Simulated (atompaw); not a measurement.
Pseudopotential generation for rubidium (Rb): PAW (atompaw), PBEsol, scalar-relativistic.

atompaw 4.2.0.5 input, output lines left out:

```
Rb 37
GGA-PBESOL scalarrelativistic loggrid 1500 logderivrange -4 5 226
5 5 3 0 0 0
5 0 0.75
5 1 0.25
0 0 0
c
c
c
v
v
c
c
v
v
c
2
3.00 2.60 2.55 2.00
n
n
y
0.05
y
2.15
n
custom polynom2 7 10 vanderbiltortho sinc
3 -0.5 vpsmatchnc
2.40
3.00
2.80
3.00
3.00
2.75
```

(1) Estimate the cutoffs (Ry, on a coarse ladder) from which the occupation-weighted sum of valence levels, in a spherical-Bessel basis at the reference potential, stays within 10 and 1 mRy of its value at 400 Ry.

(2) Does the potential have ghost states?

(3) Is the overlap operator S = 1 + Σ q|β⟩⟨β| positive definite (Bessel basis up to 400 Ry)?

Results:

(1) 21 Ry and 45 Ry.

(2) No extra level below or beside the all-electron valence levels (s, p, d, f tested). The logarithmic derivative shows an extra or strongly shifted pseudo pole above the reference energy (s near 1.13 Ry).

(3) Yes: its lowest eigenvalue is 0.50 (s channel).

Cost: the atompaw run behind this took 4.5 s of wall time on one thread (processor not recorded).
